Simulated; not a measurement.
Reactions of C$_{2}$H$_{6}$Cl$_{2}$Si, SMILES `[SiH3]CC(Cl)Cl`.

Program: an electronic-structure code. Geometries: PBE0-D4/def2-TZVP. ΔE: electronic, gas phase. CBS: MP2 limit from def2 TZ/QZ plus the TZ coupled-cluster correction, frozen cores. This one scheme is used for every species. def2 core potentials past Kr. For I outer-core shells are correlated without core-valence functions, which leaves a few kJ/mol of doubt a bond. Each species was taken in one conformer, which may not be the lowest.

| reaction | MP2/CBS(def2) (kJ/mol) | CCSD(T)/CBS(def2) (kJ/mol) |
| --- | --- | --- |
| `[SiH3]CC(Cl)Cl` → `Cl[C]Cl` + `C[SiH3]` | 336 | 305 |
| `[SiH3]CC(Cl)Cl` + `O[SiH](O)S` → `O[SiH](O)S[SiH3]` + `CC(Cl)Cl` | -78 | -75 |
| `[SiH3]CC(Cl)Cl` + `OC1=CC1` → `[SiH3]OC1=CC1` + `CC(Cl)Cl` | -95 | -93 |
| `[SiH3]CC(Cl)Cl` + `ClC1=CO[SiH2]1` → `[SiH3]C1=CO[SiH2]1` + `ClCC(Cl)Cl` | -36 | -34 |
| `[SiH3]CC(Cl)Cl` + `C=CN[SiH2]Cl` → `C=CN([SiH3])[SiH2]Cl` + `CC(Cl)Cl` | -52 | -49 |
| `[SiH3]CC(Cl)Cl` → `CC(Cl)Cl` + `[SiH2]` | 247 | 226 |
| `[SiH3]CC(Cl)Cl` + HI → `ClC(Cl)I` + `C[SiH3]` | 25 | 31 |
| `[SiH3]CC(Cl)Cl` + H–F → `FC(Cl)C[SiH3]` + HCl | 22 | 9 |
| `[SiH3]CC(Cl)Cl` + `CC(F)[SiH2]N` → `N[SiH2]C(F)[SiH3]` + `CCC(Cl)Cl` | 13 | 11 |
| `[SiH3]CC(Cl)Cl` → `C[SiH2]C(Cl)Cl` | -32 | -32 |

Largest T1 diagnostic: 0.020, for `Cl[C]Cl`.

Wall-clock times of runs on species here (2 to 14 atoms): PBE0-D4/def2-TZVP relaxation (23 runs), 0.65 to 75 s each on 2 to 4 threads, plus one NVIDIA H100 GPU for one of the runs; PBE0-D4/def2-TZVP vibrational analysis (15 runs), 0.9 s to 3.1 min each on 2 to 4 threads. They ran on various AMD EPYC and Arm Neoverse processors (where recorded). Some hosts and some GPUs were shared, and the program was a development build.
